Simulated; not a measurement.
Species: the berkelium ion Bk3+. Configuration: [Rn] 5f8.

Method: scalar-relativistic Kohn-Sham, r2SCAN, spin-polarised, spherical densities, finite nucleus; open shells are filled with parallel spins first (spin-orbit coupling, left out, can overturn this in heavy ions); meta-GGA in the generalised Kohn-Sham scheme; Fermi nuclear charge, rms radius 5.82 fm (estimated from 0.836 A^(1/3) + 0.57 fm); computed with a radial shooting solver on a logarithmic mesh with Libxc functionals.

Energy parts (eV):
part                       energy
total                  -872141.07
kinetic                1048949.06
electron-nucleus      -2226483.81
Hartree                 319529.17
exchange-correlation    -14135.49

Orbitals (lengths in bohr, moments of r in powers of bohr):
orbital  occ.  eigenvalue (eV)   <1/r>
1s up       1        -132230.6   135.3
1s down     1        -132230.6   135.3
2s up       1        -25300.49   31.95
2s down     1        -25300.50   31.95
2p up       3        -20617.02   25.86
2p down     3        -20617.01   25.86
3s up       1        -6533.453   11.73
3s down     1        -6532.346   11.73
3p up       3        -5245.428   10.03
3p down     3        -5244.258   10.03
3d up       5        -4213.191   9.234
3d down     5        -4212.300   9.235
4s up       1        -1745.237   5.129
4s down     1        -1744.733   5.127
4p up       3        -1324.004   4.455
4p down     3        -1323.696   4.453
4d up       5        -929.1134   4.019
4d down     5        -928.7175   4.018
4f up       7        -523.0789   3.676
4f down     7        -522.1823   3.676
5s up       1        -420.3032   2.336
5s down     1        -417.2462   2.348
5p up       3        -287.9360   2.002
5p down     3        -283.6734   2.014
5d up       5        -155.0256   1.681
5d down     5        -149.8761   1.690
5f up       7         -33.5557   1.154
5f down     1         -28.6561   1.130
6s up       1         -85.0572   1.012
6s down     1         -81.0530  0.9913
6p up       3         -52.3540  0.8045
6p down     3         -49.7391  0.7830
6d up       0         -23.2153  0.5465
6d down     0         -21.6984  0.5308
7s up       0         -22.7890  0.4192
7s down     0         -21.5652  0.4115

The highest occupied level is 5f down at -28.656 eV. For comparison, the ionisation energy in NIST's Atomic Spectra Database is 36.0 eV (semi-empirical). In exact Kohn-Sham theory the highest level is minus the ionisation energy, but local and semilocal functionals leave it too shallow, through self-interaction and a potential that decays too fast; potentials with the right tail come closer. The density falls to 0.001 e/bohr^3 at r = 3.38 bohr. The spin density at the nucleus is -9.1 e/bohr^3 (1s 0.1, 2s -1.9, 3s -37.3, 4s 48.1, 5s -146.4, 6s 128.3). The electron density at the nucleus is 1.054e+07 e/bohr^3 (large components only). Spin moment in Bohr magnetons: 6. Summed over all electrons, <r^2> = 49.52 bohr^2, which gives a Langevin (diamagnetic) susceptibility term of -39.2 x 10^-6 cm^3/mol.

Run time: the calculation behind this took 0.45 s on one thread of Arm Neoverse N1. The host was shared with other jobs, which can slow a run.
